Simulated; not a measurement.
Molecular dynamics of MgH20Cl2O10

The input (input.yaml):

```yaml
accuracy: low
crystal:
  lattice:
    - [7.15309, 0.0, 0.0]
    - [0.0, 7.15309, 0.0]
    - [0.0, 0.0, 7.15309]
  atoms:
    - { symbol: O, position: [0.42786314, 0.08283042, 0.44368458] }
    - { symbol: H, position: [0.4693996, -0.0428342, 0.41126527] }
    - { symbol: H, position: [0.29287733, 0.06581102, 0.47390099] }
    - { symbol: O, position: [0.49364829, 0.77196821, 0.75569018] }
    - { symbol: H, position: [0.61329618, 0.83751532, 0.77790696] }
    - { symbol: H, position: [0.52131027, 0.67199409, 0.66676329] }
    - { symbol: O, position: [0.77424432, 0.21529763, 0.3221994] }
    - { symbol: H, position: [0.75042806, 0.18087422, 0.18943541] }
    - { symbol: H, position: [0.88741848, 0.14134972, 0.35509267] }
    - { symbol: O, position: [0.78539764, 0.43884542, 0.69925853] }
    - { symbol: H, position: [0.8819752, 0.51178799, 0.62902414] }
    - { symbol: H, position: [0.85864054, 0.36794948, 0.79123847] }
    - { symbol: O, position: [0.37914181, 0.71840943, 0.12312343] }
    - { symbol: H, position: [0.25427317, 0.66145246, 0.11142903] }
    - { symbol: H, position: [0.42194123, 0.7291673, -0.00890447] }
    - { symbol: O, position: [1.06641462, 0.99606672, 0.4096633] }
    - { symbol: H, position: [1.10934375, 0.95823621, 0.28408343] }
    - { symbol: H, position: [1.06072658, 0.87430305, 0.48036568] }
    - { symbol: O, position: [0.56763413, 0.5255111, 0.40097901] }
    - { symbol: H, position: [0.49614361, 0.58592258, 0.29712342] }
    - { symbol: H, position: [0.67056604, 0.45801996, 0.33536236] }
    - { symbol: O, position: [0.02917537, 0.53508321, 0.14003744] }
    - { symbol: H, position: [-0.07715014, 0.61336447, 0.10395905] }
    - { symbol: H, position: [0.03430505, 0.5501322, 0.27906209] }
    - { symbol: O, position: [0.37391751, 0.3295177, 0.76082176] }
    - { symbol: H, position: [0.28048866, 0.41704747, 0.70707007] }
    - { symbol: H, position: [0.31361098, 0.26130261, 0.86837087] }
    - { symbol: O, position: [0.22362518, 0.18018207, 0.07254445] }
    - { symbol: H, position: [0.32570708, 0.16872313, 0.16443008] }
    - { symbol: H, position: [0.15628921, 0.29324459, 0.11483796] }
    - { symbol: Mg, position: [0.59700636, 0.24595522, 0.61029791] }
    - { symbol: Cl, position: [0.77465939, 1.06322186, 0.84810769] }
    - { symbol: Cl, position: [0.12415368, 0.60223732, 0.54960494] }
basis:
  ecutwfc: 420.0
kpoints:
  mp_grid: { grid: [1, 1, 1] }
hamiltonian:
  xc: pbe
scf:
  occupations: { method: fermi_dirac, width: 0.05 }
  lower_state_search: "off"
md:
  timestep: 0.5
  n_steps: 270
  ensemble: nvt_langevin
  temperature: 250.0
  initial_velocities: maxwell_boltzmann
  seed: 112091
  friction: 0.02
```

Run as:

```bash
$ dft run input.yaml --threads 1 --pin off --max-ram 3072MiB --backend cpu --events-out ev --progress --plain --runs-dir out
```

It starts from a partly relaxed structure (largest force component 0.77 eV/Å).

Output, in part (step lines):

```
md step     0: t =     0.00 fs  T =   242.4 K  F+E_penalty+E_count = -10084.57970532 eV  E_kin = 1.034080 eV  (8 SCF iters)
md step     1: t =     0.50 fs  T =   244.3 K  F+E_penalty+E_count = -10084.56763804 eV  E_kin = 1.042035 eV  (7 SCF iters)
md step     2: t =     1.00 fs  T =   215.8 K  F+E_penalty+E_count = -10084.50061215 eV  E_kin = 0.920515 eV  (7 SCF iters)
md step     3: t =     1.50 fs  T =   201.1 K  F+E_penalty+E_count = -10084.40242448 eV  E_kin = 0.857667 eV  (7 SCF iters)
md step     4: t =     2.00 fs  T =   192.4 K  F+E_penalty+E_count = -10084.31131084 eV  E_kin = 0.820790 eV  (7 SCF iters)
md step     5: t =     2.50 fs  T =   186.9 K  F+E_penalty+E_count = -10084.26143185 eV  E_kin = 0.797409 eV  (6 SCF iters)
md step     6: t =     3.00 fs  T =   196.9 K  F+E_penalty+E_count = -10084.26282647 eV  E_kin = 0.839833 eV  (6 SCF iters)
md step     7: t =     3.50 fs  T =   212.9 K  F+E_penalty+E_count = -10084.30078455 eV  E_kin = 0.908125 eV  (6 SCF iters)
[... lines left out ...]
md step   270: t =   135.00 fs  T =   221.3 K  F+E_penalty+E_count = -10084.14893742 eV  E_kin = 0.944132 eV  (7 SCF iters)
```

The steps, from the saved trajectory:

| time (fs) | T (K) | potential energy less start (eV) |
| --- | --- | --- |
| 0.0 | 242 | 0.000 |
| 4.5 | 229 | 0.201 |
| 9.0 | 154 | 0.435 |
| 13.5 | 158 | 0.528 |
| 18.0 | 175 | 0.507 |
| 22.5 | 201 | 0.409 |
| 27.0 | 183 | 0.482 |
| 31.5 | 230 | 0.427 |
| 36.0 | 201 | 0.507 |
| 40.5 | 219 | 0.492 |
| 45.0 | 202 | 0.406 |
| 49.5 | 244 | 0.454 |
| 54.0 | 267 | 0.419 |
| 58.5 | 237 | 0.363 |
| 63.0 | 260 | 0.326 |
| 67.5 | 254 | 0.335 |
| 72.0 | 203 | 0.378 |
| 76.5 | 268 | 0.311 |
| 81.0 | 270 | 0.287 |
| 85.5 | 239 | 0.231 |
| 90.0 | 227 | 0.325 |
| 94.5 | 208 | 0.360 |
| 99.0 | 201 | 0.419 |
| 103.5 | 217 | 0.352 |
| 108.0 | 215 | 0.343 |
| 112.5 | 237 | 0.384 |
| 117.0 | 220 | 0.378 |
| 121.5 | 225 | 0.300 |
| 126.0 | 219 | 0.352 |
| 130.5 | 212 | 0.382 |
| 135.0 | 221 | 0.431 |

The run went to its last step. A run of 0.14 ps of so small a system gives no equilibrium averages. Limits of this set-up: coarse k mesh, low accuracy level.

Mean squared displacements from the first frame to the last, about the centre of mass: O 0.16 Å², H 0.28 Å², Mg 0.06 Å², Cl 0.09 Å².

Last frame:

```xyz
33
Lattice="7.1531 0.0000 0.0000 0.0000 7.1531 0.0000 0.0000 0.0000 7.1531" Properties=species:S:1:pos:R:3
O 3.647 0.331 3.397
H 3.664 -0.489 3.947
H 2.712 0.494 3.220
O 3.357 5.412 5.272
H 4.080 5.705 5.851
H 3.782 4.610 4.839
O 5.842 1.696 2.739
H 5.360 1.103 2.102
H 6.740 1.251 2.833
O 5.638 3.111 5.374
H 6.428 3.519 4.880
H 6.153 2.581 5.998
O 2.605 5.085 1.314
H 1.922 4.607 0.826
H 3.165 5.497 0.673
O 7.985 7.185 2.808
H 8.163 6.908 1.845
H 8.005 6.281 3.274
O 3.887 3.464 2.953
H 3.216 4.059 2.569
H 4.740 3.741 2.617
O -0.024 3.817 0.639
H -0.384 4.643 0.242
H -0.060 3.864 1.615
O 2.653 2.107 5.315
H 2.041 2.831 5.055
H 2.357 1.632 6.167
O 1.732 1.316 0.574
H 2.349 1.736 1.232
H 0.812 1.660 0.713
Mg 4.479 1.844 4.394
Cl 5.398 7.426 6.273
Cl 0.772 4.195 3.693
```

The run took 9.7 min on 1 thread of Arm Neoverse V1, on a shared host, peak memory 0.41 GiB.
